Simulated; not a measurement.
C₂H₁₄NO₃Si₃Ta⁻, that is Ta(NEt)(OSiH3)3 with one electron more. Total charge -1; doublet. Geometry r2SCAN-D4/def2-SVP; atoms count from 1.

```xyz
24

Ta   -0.4228    0.2767   -0.6398
N     0.8788    0.2024    0.6298
C     1.9712   -0.1375    1.4666
C     1.5470   -0.9120    2.7188
H     2.7290   -0.7448    0.9206
H     2.5146    0.7783    1.7913
H     2.4107   -1.1458    3.3676
H     0.8186   -0.3245    3.3019
H     1.0543   -1.8565    2.4352
O    -2.0255   -0.3536    0.3746
Si   -2.5413   -0.5183    1.9184
H    -4.0018   -0.8808    1.9476
H    -2.4021    0.7363    2.7324
H    -1.8291   -1.6067    2.6692
O    -1.0490   -0.7320   -2.2901
Si   -1.3088   -1.8197   -3.4652
H    -1.4969   -1.1827   -4.8164
H    -2.5380   -2.6561   -3.2308
H    -0.1732   -2.7967   -3.6294
O     0.2018    1.8053   -1.7617
Si    1.1684    3.1183   -1.6280
H     0.5412    4.2204   -0.8201
H     1.4494    3.7024   -2.9864
H     2.5037    2.8277   -1.0060
```

In the def2 sets Ta takes a core potential; there is no spin–orbit coupling. Single mean-field runs in def2-TZVP are fitted with def2-universal-jkfit.

Question: Estimate the Mulliken populations from the PBE0/def2-TZVP orbitals of the program.

Answer: 
```
atom  charge (e)  spin (α − β)  d electrons
 Ta1        0.89          1.11         2.78
  N2       -0.50         -0.09            –
  C3       -0.04         -0.01            –
  C4       -0.32          0.00            –
  H5        0.06          0.00            –
  H6        0.07          0.00            –
  H7        0.07          0.00            –
  H8        0.10          0.00            –
  H9        0.10          0.00            –
 O10       -0.55         -0.01            –
Si11        0.34         -0.01            –
 H12       -0.10          0.00            –
 H13       -0.08          0.00            –
 H14       -0.08          0.00            –
 O15       -0.55          0.00            –
Si16        0.30          0.01            –
 H17       -0.09          0.00            –
 H18       -0.09          0.00            –
 H19       -0.09          0.00            –
 O20       -0.54         -0.01            –
Si21        0.34          0.00            –
 H22       -0.09          0.00            –
 H23       -0.09          0.00            –
 H24       -0.07          0.00            –
```
Mulliken values depend strongly on the basis.

Question: Where does the spin sit?

Answer: Summed by element: Ta 1.11, N -0.09, C -0.01, H 0.01, O -0.02, Si 0.00, of 1 unpaired in all. Largest on single atoms: Ta1 1.11, N2 -0.09, Si16 0.01.

Question: And the Mayer bond orders between heavy atoms (over 0.3)?

Answer: Ta1–N2 2.03 (1.82 Å); Ta1–O10 0.81 (2.00 Å); Ta1–O15 0.73 (2.03 Å); Ta1–O20 0.82 (2.00 Å); N2–C3 1.01 (1.42 Å); C3–C4 0.99 (1.53 Å); O10–Si11 1.31 (1.64 Å); O15–Si16 1.36 (1.62 Å); O20–Si21 1.31 (1.64 Å).
